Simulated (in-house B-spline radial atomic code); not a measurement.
Radial electron density of Th³⁺, [Rn] 5f1. All numbers are computed (scalar-relativistic (X2C) B3LYP, spin-polarised, spherical fractional occupations, exact exchange averaged over the configuration; Fermi nucleus of rms radius 5.7848 fm) with an all-electron radial atomic-structure program (B-spline basis), not measured.

One-electron X2C: radii and densities carry no picture-change correction, so inner-shell <1/r> comes out high (for 1s by about 2 % at Z = 33, 5 % at 54, 10 % at 75, 30 % at 118) and <r> low.

Columns: r (bohr), 4πr²n(r) (electrons per bohr), bar.

```
0.000222     5.54 #
0.000277     7.35 ##
0.000344    9.623 ##
0.000429    12.59 ###
0.000534    16.33 ####
0.000664    21.05 #####
0.000827       27 #######
 0.00103    34.37 #########
 0.00128    43.27 ###########
 0.00159    53.87 #############
 0.00198    66.34 #################
 0.00247    80.46 ####################
 0.00308    95.53 ########################
 0.00383    110.3 ############################
 0.00476    123.5 ###############################
 0.00593    133.2 #################################
 0.00738    137.4 ##################################
 0.00919    135.1 ##################################
  0.0114    127.4 ################################
  0.0142    117.7 #############################
  0.0177    112.9 ############################
  0.0221    119.8 ##############################
  0.0275    139.7 ###################################
  0.0342    163.8 #########################################
  0.0426    175.8 ############################################
   0.053    165.4 #########################################
  0.0659      144 ####################################
  0.0821    138.8 ###################################
   0.102    157.3 #######################################
   0.127    167.1 ##########################################
   0.158    139.4 ###################################
   0.197    104.3 ##########################
   0.245    106.3 ###########################
   0.305    119.4 ##############################
    0.38    97.25 ########################
   0.473    58.36 ###############
   0.589    39.81 ##########
   0.733    34.74 #########
   0.912    25.48 ######
    1.14    15.32 ####
    1.41    10.36 ###
    1.76    7.266 ##
    2.19    3.992 #
    2.73    1.447 
    3.39   0.3336 
    4.23  0.04312 
    5.26 0.003211 
    6.55 0.0001415
```

On this grid the curve has 4 maxima, near 0.00738, 0.0426, 0.127, 0.305 bohr.

The 5f up radial function P(r) = rR(r), positive near the nucleus:

```csv
r (bohr),P
0.0221,0.001572
0.0342,0.006672
0.053,0.02541
0.0821,0.08163
0.127,0.2044
0.197,0.3585
0.305,0.3454
0.473,-0.02912
0.733,-0.5759
1.14,-0.8342
1.76,-0.6778
2.73,-0.3478
4.23,-0.09861
6.55,-0.01013
```

Time and hardware: the calculation behind this needed 0.93 s of wall time on one thread (processor not recorded).
